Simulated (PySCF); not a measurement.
Isomers of C7H8S, one GFN2-xTB conformer each. Single-point energies are computed at PBE0/pcSseg-1 (PySCF, gas phase, no added dispersion term), electronic only.

```tsv
SMILES	GFN2-xTB relative energy (kJ/mol)
CSC=C1C=CC=C1	151.0
C#CC1(C=C)CSC1	295.4
Cc1ccc(S)cc1	0.0
C#C[C@]1(C)CCC1=S	246.6
```

Conformers: `[CH3:1][S:2][CH:3]=[C:4]1[CH:5]=[CH:6][CH:7]=[CH:8]1` with C1–S2–C3–C4 180°; `[CH:1]#[C:2][C:3]1([CH:4]=[CH2:5])[CH2:6][S:7][CH2:8]1` with C2–C3–C4–C5 -93°, C2–C3–C6–S7 -106°, C3–C6–S7–C8 -8°, C6–S7–C8–C3 8°, C2–C3–C8–S7 106°; `[CH3:1][c:2]1[cH:3][cH:4][c:5]([SH:6])[cH:7][cH:8]1` with C4–C5–S6–H 0°.

Q: What does PBE0/pcSseg-1 give for the same structures?

A: 
```csv
SMILES,PBE0/pcSseg-1 E (Eh),PBE0/pcSseg-1 (kJ/mol),GFN2-xTB (kJ/mol),point group
Cc1ccc(S)cc1,-669.23442,0.0,0.0,–
CSC=C1C=CC=C1,-669.17859,146.6,151.0,Cs
C#C[C@]1(C)CCC1=S,-669.11595,311.0,246.6,C1
C#CC1(C=C)CSC1,-669.10084,350.7,295.4,C1
```

Both levels put the same isomer lowest; measured from each level's own lowest isomer, the values differ by up to 64.4 kJ/mol (C#C[C@]1(C)CCC1=S: 246.6 against 311.0). As drawn, the lowest has an aromatic ring and an S–H bond, which the highest lacks; the highest has a four-membered ring, a C≡C bond and a C=C bond outside aromatic rings, which the lowest lacks.

Q: Which frontier levels, dipoles and rotational constants go with these structures?

A: 
```tsv
SMILES	HOMO (eV, PBE0/pcSseg-1)	LUMO (eV)	dipole (D)	A, B, C (MHz)
Cc1ccc(S)cc1	-6.19	-0.33	1.57	5493, 986.6, 840.7
CSC=C1C=CC=C1	-6.09	-1.79	3.05	6094, 870.9, 765.7
C#C[C@]1(C)CCC1=S	-6.45	-2.17	2.55	2198, 1477, 1265
C#CC1(C=C)CSC1	-6.43	-0.22	1.75	2359, 1494, 1128
```

Time and hardware: 4 timed runs behind this (PBE0/pcSseg-1 NMR shielding; inputs of 16 atoms) took 27 to 49 s of wall time each, on one thread of Arm Neoverse N1 or Arm Neoverse V2 (where recorded). Some hosts were shared with other jobs.
